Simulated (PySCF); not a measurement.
Static response to an electric field

C5H11ClO.
Geometry (GFN2-xTB, Å), atoms numbered from 1 in this order:
```xyz
18
C5H11ClO angstrom
C     -1.357   -1.169    0.971
C     -1.012    0.034    0.092
C     -1.894    1.231    0.432
O      0.331    0.464    0.271
C      1.311   -0.375   -0.286
C      2.615    0.411   -0.295
Cl     3.908   -0.561   -1.024
H     -0.757   -2.035    0.704
H     -1.175   -0.924    2.014
H     -2.406   -1.425    0.845
H     -1.158   -0.242   -0.967
H     -1.638    2.074   -0.204
H     -1.734    1.518    1.467
H     -2.941    0.978    0.286
H      1.035   -0.660   -1.313
H      1.439   -1.294    0.304
H      2.916    0.660    0.722
H      2.508    1.322   -0.882
```

Level: CAM-B3LYP/def2-SVPD (PySCF), static field, nuclei fixed, core orbitals frozen in the response. The polarisability tensor in these axes (au):

```
x   96.24 -4.72 -8.07
y   -4.72 76.57  1.17
z   -8.07  1.17 71.94
```

Problem. Diagonalise the tensor; give its mean and Δα, where Δα² is half the sum of the squared differences of the eigenvalues.

Solution. Principal values 69.50, 75.56 and 99.69 au; mean 81.58 au = 12.09 Å³ = 13.45 × 10⁻⁴⁰ C²·m²/J; Δα = 27.67 au (34 % of the mean).

Problem. What is the dipole moment, and where does it point?

Solution. (-2.15, -0.05, 0.26) D, 2.16 D in size, pointing from the negative to the positive side. Measured along this direction, the outermost atoms are Cl7 at the negative end and H14 at the positive end.

Problem. Find the Langevin capture rate constant for O2+ (31.990 u) meeting this molecule (122.050 u), k = 2.342 × 10⁻⁹ cm³/s × √(α in Å³ / reduced mass in u).

Solution. The reduced mass is 25.35 u, so k = 1.62 × 10⁻⁹ cm³/s. The formula leaves out the permanent dipole, which adds to the capture rate.

Problem. What are the principal values of the traceless quadrupole moment, Θ = ½Σq(3rr − r²1), about the centre of nuclear charge?

Solution. -6.52, 2.54, 3.98 D·Å. The values depend on the origin, since the dipole doesn't vanish. The electronic extent ⟨r²⟩ about the same centre is 1596 bohr², a root-mean-square distance of 2.60 Å for the 66 electrons.

Problem. What would n − 1 = 2πNα be for an ideal gas of these molecules at 400 K and 1 atm, electronic part alone?

Solution. N = p/kT = 1.8347 × 10¹⁹ cm⁻³, so n − 1 = 2π × N × 12.09 × 10⁻²⁴ cm³ = 1394 × 10⁻⁶ at long wavelengths, for an ideal gas.

One conformer (not necessarily the lowest) at the GFN2-xTB geometry, without solvent, vibrations or thermal averaging.

Cost: the TDDFT CAM-B3LYP/def2-SVPD run behind this (18 atoms in its input) took 66 s on one thread (processor not recorded).
